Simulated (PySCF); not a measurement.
Compound: C₅H₈ClSi (doublet state).
Structure used (GFN2-xTB), in Å, numbered top down from 1:
```
atom  x, y, z in Å
C1     2.6551    0.3731   -0.9233
C2     1.5042    0.1108   -0.4450
C3     0.2486   -0.4808   -1.0409
C4    -0.6372   -0.5929    0.2182
C5    -2.0067    0.0309    0.0748
Cl6   -1.8846    1.7908   -0.2080
Si7    0.6565    0.2848    1.3323
H8     3.5853    0.7774   -0.6023
H9     0.4355   -1.4368   -1.5313
H10   -0.1792    0.2019   -1.7760
H11   -0.7974   -1.6395    0.4899
H12   -2.5528   -0.3789   -0.7775
H13   -2.5984   -0.0971    0.9818
H14    0.3557    1.6288    1.8002
H15    1.2110   -0.5646    2.3851
```

The hyperfine couplings belong to this conformer and change with its torsions.

As a line formula: `[C@H]1(CCl)C/C(=[C]/[H])[SiH2]1` [radical].

Level of theory: PySCF, UKS B3LYP, pcH-1 on C Cl H Si, non-relativistic, mean-field spin-orbit, GIAO. One conformer (not necessarily the lowest) at the GFN2-xTB geometry, without solvent, vibrations or thermal averaging. Couplings are sensitive to structure, and on GFN2-xTB geometries they can be far from those on DFT ones. The SCF solution wasn't tested for stability.

(1) Break the g tensor into its mass correction, gauge correction and orbital-Zeeman/spin–orbit terms.

(2) What are the electron Larmor frequencies g μB B/h along the three axes at 340 mT?

(3) At 94.229 GHz, how far is the centre of the isotropic spectrum from where a free electron (g = 2.002319) resonates?

(4) What effective moment and Curie constant follow for a powder?

(5) In a frozen sample, at which fields do the three g values resonate at 9.5, 34, 94 and 263 GHz (hyperfine left aside), and which band first spreads them over more than twice a line width of 0.3 mT?

## Answers

(1) 
```
                    Δg (ppm)     1     2     3
relativistic mass correction  -154  -154  -154
            gauge correction    22    10   -26
   orbital Zeeman/spin–orbit  -494    92   346
                       total  -626   -52   165
```

So g = 2.00169, 2.00227, 2.00248 and g_iso = 2.00215; the tensor is rhombic: the two nearest values differ by 27 % of g3 − g1. Axes: g1 points within 5° of the C1–C2 bond.

(2) 9.5255, 9.5282, 9.5293 GHz for g1, g2 and g3, a range of 3.8 MHz.

(3) B = hν/(g μB) with μB/h = 13.99624 MHz/mT gives 3362.33 mT for the free electron and 3362.61 mT at g_iso, 0.29 mT higher.

(4) With the mean of g² = 4.0086 and S(S+1) = 0.75: μ_eff = √(⟨g²⟩S(S+1)) = 1.734 μB and χT = 0.12505·⟨g²⟩·S(S+1) = 0.376 cm³ K/mol (cgs; spin-Hamiltonian part alone).

(5) 
| band | GHz | B(g3) mT | B(g2) mT | B(g1) mT | spread mT |
| --- | --- | --- | --- | --- | --- |
| X | 9.5 | 338.96 | 338.99 | 339.09 | 0.13 |
| Q | 34.0 | 1213.10 | 1213.24 | 1213.58 | 0.48 |
| W | 94.0 | 3353.88 | 3354.24 | 3355.20 | 1.33 |
| J | 263.0 | 9383.72 | 9384.74 | 9387.43 | 3.71 |

The spread grows in proportion to the frequency. W band is the first where it exceeds 0.6 mT.

The Mulliken spin populations are largest on C1 (+0.93), Si7 (+0.18) and C2 (-0.17). The positive populations add up to 1.17 and the negative ones to -0.17, together 2S = 1.

The HOMO–LUMO gaps are 5.10 eV among the α and 5.12 eV among the β orbitals.

On one thread, Arm Neoverse V1 (aarch64), shared host with 32 logical CPUs at a one-minute load of 21, this took 1.9 min of wall time (grids of density and orbitals included) and 0.97 GiB of memory at its peak.
